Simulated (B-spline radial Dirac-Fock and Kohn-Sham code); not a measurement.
# Energy-loss ionisation edge N2 of Rn

System: the free radon atom, configuration 1s2 2s2 2p6 3s2 3p6 3d10 4s2 4p6 4d10 4f14 5s2 5p6 5d10 6s2 6p6. Level of theory: the first Born approximation with generalised oscillator strengths from a Dirac-Hartree-Slater potential (longitudinal and transverse terms; continuum final states only, so no white lines or fine structure); a B-spline atomic structure program. The edge is taken at 929.0 eV (tabulated value).

Partial cross sections σ(β, Δ) in barn, integrated over a window Δ above the edge and up to the collection semi-angle β, for parallel illumination:

```
E₀ (kV)  β (mrad)  Δ = 25 eV  Δ = 50 eV  Δ = 100 eV  Δ = 200 eV  Δ = 300 eV
     60        50       37.5       73.6         142         269         381
     80       100       51.7        101         195         381         560
    100        10       10.6       20.4        38.7        70.1        95.6
    100        50       32.3       63.4         123         235         338
    100       100       47.2       92.2         178         347         512
    120         5          ?          ?           ?           ?           ?
    120        50       30.8       60.4         117         225         324
    120       100       43.6       85.2         164         321         473
    200         5       6.52       12.5        23.7        42.8        58.3
    200        20       17.4       33.9        65.3         122         172
    200        50       27.6       54.1         105         203         296
    200       100       34.7       67.8         130         255         377
    300        10       12.1       23.4        44.9        83.2         116
    300        20       16.9       33.1        63.8         121         171
```

**Question.** Give the row for 120 kV and 5 mrad.

**Answer.** 5.04 b for 25 eV, 9.65 b for 50 eV, 18.1 b for 100 eV, 32.2 b for 200 eV, 43.3 b for 300 eV.

Values without a named source are computed, but for edge energies of neutral atoms, which are taken from tables.
